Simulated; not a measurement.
The gradient vanishes at this geometry of SnH3Cl (point group C2v).

```xyz
5

Sn     0.0000     0.2221     0.0000
H      1.7246     0.0174     0.0000
H      0.0000     2.0180     0.0000
H     -1.7246     0.0174     0.0000
Cl     0.0000    -2.2747     0.0000
```
Charge 0, spin multiplicity 1.

Task: A frequency calculation with PBE-D3(BJ)/def2-TZVP with def2 ECPs, restricted follows. What does it show?

Result: First-order saddle, 843i cm⁻¹. Harmonic wavenumbers (cm⁻¹): 843i, 260, 477, 554, 789, 892 (the lowest ones). The lowest imaginary mode moves mainly H3, H2, H4. Stepping along it and relaxing lowers the energy by 51.2 kcal/mol: the bonds are kept, in a shape that is tetrahedral (that point against this one: Cl–Sn 2.36 against 2.50 Å; H–Sn 1.71 against 1.74/1.80 Å; sorted bond angles differing by up to 74°), and the point group is then C3v (minimum). The finite-difference Hessian keeps the D3 coordination weights fixed.
